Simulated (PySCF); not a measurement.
# A series of derivatives of F[SiH2]NC1CCC1

Parent skeleton `[F:1][SiH2:2][NH:3][CH:4]1[CH2:5][CH2:6][CH2:7]1`; one hydrogen on atom 5 is replaced by X. Hydrogens on one atom are averaged.

PySCF 2.14.0 with density-fitted response routines calculation with shieldings: GIAO PBE0/pcSseg-1 and GFN2-xTB structure; no relativistic terms, in vacuum, one conformer.

References, each an isolated molecule treated in the same way: ¹⁹F vs CFCl3; ²⁹Si, ¹³C, ¹H vs TMS; ¹⁵N vs NH3.

Parent (X = H): F1 -206.9, Si2 -22.3, N3 73.8, C4 46.0, C5 36.4, C6 13.0, C7 36.4, H(Si2) 5.11, H(C4) 3.63 ppm. Effects are Δδ = δ(X) − δ(H), positive for deshielding.

**Question.** Give Δδ (ppm) for X = CH2CN, ethynyl, CH3, isopropenyl, C2H5, CN, CH=NMe, cPr, NH2.

**Answer.** 
```tsv
X	SMILES	F1	Si2	N3	C4	C5	C6	C7	H(Si2)	H(C4)
CH2CN	N#CC[C@@H]1CC[C@H]1N[SiH2]F	-5.2	+2.1	-6.7	+7.1	+11.9	+7.5	-3.4	+0.12	-0.32
ethynyl	C#C[C@@H]1CC[C@H]1N[SiH2]F	-1.0	+5.4	-9.6	+9.2	+3.7	+9.2	-3.5	+0.18	-0.51
CH3	C[C@@H]1CC[C@@H]1N[SiH2]F	+1.3	+1.0	-16.1	+0.6	-0.2	+9.1	-3.4	+0.00	+0.09
isopropenyl	C=C(C)[C@@H]1CC[C@@H]1N[SiH2]F	+4.1	+0.3	-15.3	+3.1	+10.4	+7.6	-5.1	-0.03	+0.03
C2H5	CC[C@@H]1CC[C@@H]1N[SiH2]F	+0.0	+1.4	-18.3	+1.2	+5.3	+11.7	-4.6	+0.09	+0.04
CN	N#C[C@@H]1CC[C@H]1N[SiH2]F	-2.4	+6.4	-9.9	+7.2	-0.9	+6.5	-2.5	+0.19	-0.28
CH=NMe	C/N=C\[C@@H]1CC[C@@H]1N[SiH2]F	-4.4	+3.5	-11.9	+2.2	+6.1	+6.1	+0.1	+0.05	+0.18
cPr	F[SiH2]N[C@@H]1CC[C@@H]1C1CC1	-8.6	+8.1	-29.9	+4.8	+14.3	+10.2	-7.8	+0.45	+0.38
NH2	N[C@@H]1CC[C@@H]1N[SiH2]F	-3.2	+5.3	-33.4	+5.1	+17.4	+16.2	-9.3	+0.14	-0.64
```

**Question.** Which position responds most, and to which substituents?

**Answer.** N3: from -33.4 ppm with NH2 to -6.7 ppm with CH2CN.

Unscaled 19F shifts against computed CFCl3 carry errors that often reach 10 to 50 ppm. Experimental scales use liquid or dissolved standards, which lie at an offset from isolated NH3 (liquid NH3: subtract about 20 ppm). Unscaled 15N shifts of sp2 nitrogen come out 20 to 40 ppm too high even then.

Timing: 10 timed runs behind this (PBE0/pcSseg-1 NMR shielding; inputs of 17 to 24 atoms) needed 56 s to 2 min of wall time each (median 72 s), on one thread of Arm Neoverse N1 or Arm Neoverse V1. The hosts were shared with other jobs, which can slow a run.
